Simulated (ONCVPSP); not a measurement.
**PBE ONCV dataset for Tm, scalar-relativistic all-electron reference.**

The input file (ONCVPSP 4.0.1):

```
# ATOM AND REFERENCE CONFIGURATION
# atsym  z   nc   nv     iexc    psfile
  Tm 69.00    9    3        4      upf
#
#   n    l    f
    1    0    2.00
    2    0    2.00
    2    1    6.00
    3    0    2.00
    3    1    6.00
    3    2   10.00
    4    0    2.00
    4    1    6.00
    4    2   10.00
    4    3   13.00
    5    0    2.00
    5    1    6.00
#
# PSEUDOPOTENTIAL AND OPTIMIZATION
# lmax
    3
#
#   l,   rc,      ep,       ncon, nbas, qcut
    0    1.15    0.00    4    7    6.40
    1    1.60    0.00    4    7    6.00
    2    1.50    0.03    5    9    7.10
    3    1.00    0.00    3    7   20.40
#
# LOCAL POTENTIAL
# lloc, lpopt,  rc(5),   dvloc0
    4    1    0.90    1.00
#
# VANDERBILT-KLEINMAN-BYLANDER PROJECTORs
# l, nproj, debl
    0    2    3.20
    1    2    2.70
    2    2    0.70
    3    2    2.60
#
# MODEL CORE CHARGE
# icmod, fcfact, rcfact
    3    4.50    1.25
#
# LOG DERIVATIVE ANALYSIS
# epsh1, epsh2, depsh
   -4.00    5.00    0.02
#
# OUTPUT GRID
# rlmax, drl
    6.00    0.01
#
# TEST CONFIGURATIONS
# ncnf
    4
# nvcnf
#   n    l    f
    4
    4    3   13.00
    5    0    2.00
    5    1    6.00
    6    0    2.00
#
    4
    4    3   13.00
    5    0    2.00
    5    1    6.00
    6    0    1.00
#
    3
    4    3   12.00
    5    0    2.00
    5    1    6.00
#
    5
    4    3   13.00
    5    0    2.00
    5    1    6.00
    6    0    1.00
    6    1    1.00
#
```

Command:

```bash
oncvpsp.x < Tm.dat > Tm.out
```

The program printed (shortened: citation, most of the input echo, consistency checks and plot data are left out):

```
ONCVPSP  (Optimized Norm-Conservinng Vanderbilt PSeudopotential)
scalar-relativistic version 4.0.1

#   n    l    f        energy (Ha)
    1    0    2.00    -2.1794704E+03
    2    0    2.00    -3.6814771E+02
    2    1    6.00    -3.2508147E+02
    3    0    2.00    -8.3147681E+01
    3    1    6.00    -7.0109177E+01
    3    2   10.00    -5.4024686E+01
    4    0    2.00    -1.6804190E+01
    4    1    6.00    -1.2521377E+01
    4    2   10.00    -6.8369258E+00
    4    3   13.00    -6.4510349E-01
    5    0    2.00    -2.4992371E+00
    5    1    6.00    -1.5237059E+00

Reference configufation results
  iterations    36
  all-electron total energy (Ha)   -1.35667874D+04

Begin loop to  construct optimized pseudo wave functions
and semi-local pseudopoentials for all angular momenta

   Wellstate for l =  0  n =  7
     eigenvalue =   0.7008
     asymptotic potential =   1.2008
     half-point radius =  3.3514

Calculating optimized projector #   1

 for l=   0

    Fraction of norm inside rc  0.453321
    Optimizing pswf for qcut=   6.40 a_B^-1,  ecut=  20.49 Ha
    Residual kinetic energy error=  2.97D-03 Ha
 ERROR pspot:  first pseudo wave function has node,          program will stop
 ERROR pspot: try changing psp parameters for this l
```

The run stopped because the optimised pseudo-wave of the first projector has a node, so the radial equation cannot be inverted for a potential.

The run took about 0.23 s on one core of a shared server CPU.
